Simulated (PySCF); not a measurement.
Al(H)3(OMe2) (C₂H₉AlO), SMILES COC.[AlH3] (of its parts, which are bonded in the computed structure), neutral, multiplicity 1.

Geometry optimised at PBE0-D3(BJ)/def2-SVP.

Calculation: C-PCM-B3LYP/def2-SVP in PySCF 2.14.0.

The values are the electrostatic part of the solvation free energy, E(continuum) − E(gas) at the gas-phase geometry, in a cavity of scaled van der Waals radii (PySCF's table); cavitation and dispersion terms are not included. A continuum can't describe solvent molecules that bind to the metal. In vacuum the orbital gap is 7.36 eV. The dipole moment in vacuum is 5.23 D.

Computed values in water (ε = 78.36), acetonitrile (ε = 35.69), dichloromethane (ε = 8.93):
```csv
solvent,ε,ΔG(elec) (kcal/mol),dipole (D),gap (eV)
water,78.36,-8.4,6.21,7.89
acetonitrile,35.69,-8.3,6.19,7.89
dichloromethane,8.93,-7.5,6.09,7.85
```
